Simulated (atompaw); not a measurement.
Scattering properties, PAW (atompaw) potential for Ga

atompaw 4.2.0.5 input, output lines left out:

```
Ga 31
LDA-PW scalarrelativistic loggrid 1500 logderivrange -3 5 201
4 4 3 0 0 0
4 1 1
0 0 0
c
c
c
v
c
c
v
v
2
2.10 1.80 1.85 1.60
y
-0.25
n
y
1.2
n
y
0.25
n
custom polynom gramschmidtortho besselshape
3 0.5 ultrasoft
1.50
1.50
2.10
2.10
0.65
0.65
```

The phase is arctan(r·u′/u) with u = r·R(r), unwrapped; energies in Ry, scanned from -3 to 5 Ry. A pole is an energy at which the radial function vanishes at the test radius. The pseudo phase is shifted by a multiple of π to meet the all-electron one at the reference energy, and phase errors are pseudo minus all-electron; the curves can meet again beyond the range given. Levels narrower than the energy grid can be missing from the lists of poles.

Q: For each channel, where are the poles, and over which energies does the pseudopotential scatter like the atom?

A:

```
channel  radius (bohr)  reference energy (Ry)  poles, all-electron  poles, pseudo  unbroken range about the reference energy with phases within 0.05 rad  phase error 1 Ry above the reference energy (rad)
      s           2.10                  -0.67                 2.03           2.03                                                        the whole range                                             +0.000
      p           2.10                  -0.20                 3.44           3.40                                                        the whole range                                             -0.000
      d           2.10                  -1.43                -1.30    -1.30, 4.82                                                              below 2.2                                             -0.000
```

Phases in the s channel:

| E (Ry) | all-electron | pseudo |
| --- | --- | --- |
| -3.00 | 1.190 | 1.190 |
| -2.76 | 1.160 | 1.159 |
| -2.52 | 1.122 | 1.122 |
| -2.28 | 1.073 | 1.073 |
| -2.04 | 1.010 | 1.010 |
| -1.80 | 0.923 | 0.923 |
| -1.56 | 0.798 | 0.798 |
| -1.32 | 0.611 | 0.611 |
| -1.08 | 0.328 | 0.328 |
| -0.84 | -0.064 | -0.064 |
| -0.60 | -0.483 | -0.483 |
| -0.36 | -0.813 | -0.813 |
| -0.12 | -1.036 | -1.036 |
| 0.12 | -1.183 | -1.183 |
| 0.36 | -1.284 | -1.284 |
| 0.60 | -1.358 | -1.358 |
| 0.84 | -1.414 | -1.414 |
| 1.08 | -1.457 | -1.458 |
| 1.32 | -1.493 | -1.493 |
| 1.56 | -1.523 | -1.523 |
| 1.80 | -1.549 | -1.549 |
| 2.04 | -1.572 | -1.572 |
| 2.28 | -1.592 | -1.592 |
| 2.52 | -1.611 | -1.611 |
| 2.76 | -1.629 | -1.629 |
| 3.00 | -1.646 | -1.647 |
| 3.24 | -1.663 | -1.664 |
| 3.48 | -1.680 | -1.681 |
| 3.72 | -1.697 | -1.698 |
| 3.96 | -1.714 | -1.716 |
| 4.20 | -1.733 | -1.735 |
| 4.44 | -1.753 | -1.756 |
| 4.68 | -1.774 | -1.778 |
| 4.92 | -1.799 | -1.804 |

The atompaw run behind this took 8.8 s (wall time) on one thread (processor not recorded).
